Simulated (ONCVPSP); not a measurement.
**What one change does to a pseudopotential (Am, ONCV)**

Am, optimised norm-conserving Vanderbilt (ONCV), made with ONCVPSP 4.0.1 (PBE, scalar-relativistic). Core [Xe] 4f14 5d10 5f6, reference 6s2 6p6 6d1 7s2. Waves: 6s+7s: rc 2.50 bohr, ncon 4, nbas 7, qcut 4.3 1/bohr, 2 projectors; 6p: rc 2.35 bohr, ncon 3, nbas 6, qcut 7.2 1/bohr, 2 projectors, debl 3.5 Ha; 6d: rc 4.00 bohr, ncon 3, nbas 8, qcut 4.3 1/bohr, 2 projectors, debl 3.6 Ha; f scattering state at 0.25 Ha: rc 3.55 bohr, ncon 3, nbas 7, qcut 3.5 1/bohr, 1 projector. Local part: polynomial inside 2.00 bohr (lpopt 5, dvloc0 -1 Ha). Core correction: Teter function, fcfact 5, rcfact 1.75.

All-electron outer shells of the reference configuration (PBE, scalar-relativistic, ld1.x):

| shell | level (eV) | outermost node (bohr) | outermost maximum (bohr) |
| --- | --- | --- | --- |
| 6s | -54.03 | 0.73 | 1.26 |
| 6p | -25.33 | 0.83 | 1.50 |
| 5f | -5.99 | 0.41 | 0.95 |
| 7s | -4.45 | 1.64 | 3.31 |
| 6d | -2.10 | 1.00 | 2.27 |

Change: d: rc 3.52.

Cutoffs: the cutoffs (Ha) at which the residual kinetic energy of the hardest occupied pseudo-wave falls to 1 and 0.1 mHa per electron; they do not see the model core or the augmentation charge, which bear on the density cutoff. Errors are all-electron minus pseudo energies relative to the spin-unpolarised reference configuration.

Predict the effect on cutoff, ghosts and configuration errors.

The potential gets neither clearly harder nor softer (13 Ha and 16 Ha → 13 Ha and 16 Ha); of the 3 tests that both files solve, the error grows in 0 and shrinks in 3 by more than 15 % and 0.3 meV (median size 92.0 → 71.0 meV); neither file shows a bound ghost. Less of the atom is replaced, so other configurations are described better.

| quantity | base | changed |
| --- | --- | --- |
| cutoff, loose | 13 Ha | 13 Ha |
| cutoff, tight | 16 Ha | 16 Ha |
| loose cutoff by channel | s 6.7 Ha, p 13 Ha, d 4.9 Ha | s 6.7 Ha, p 13 Ha, d 5.2 Ha |
| bound ghosts | none | none |
| GHOST(+) flags under 300 eV | s at 65.7 eV, d at 85.8 eV | s at 65.7 eV |
| tests with a reliable result | 3 of 4 | 3 of 4 |
| error for 6s2 6p6 6d1 7s1, meV [ΔE 7.03 eV] | -44 | -29 |
| error for 6s2 6p6 6d1 7s0, meV [ΔE 19.67 eV] | -280 | -203 |
| error for 6s2 6p6 6d1 7s0 7p2, meV [ΔE 7.14 eV] | -92 | -71 |
| s: phases at 2.54 bohr within 0.05 rad from the reference energy up to (Ha; the scan ends near 5) | 2.1 | 2.1 |
| p: phases at 2.38 bohr within 0.05 rad from the reference energy up to (Ha; the scan ends near 5) | to the end of the scan | to the end of the scan |
| f: phases at 3.60 bohr within 0.05 rad from the reference energy up to (Ha; the scan ends near 5) | 0.4 | 0.4 |
| rms error of d²Exc/dni dnj with the model core, mHa | 2.75 | 2.75 |

The phases are scanned on a grid, which can step over a narrow ghost, so a range of agreement may be shorter than given.

Cost: of two timed runs behind this, the shorter took 4.8 s of wall time and the longer 4.9 s, on one thread (processor not recorded).
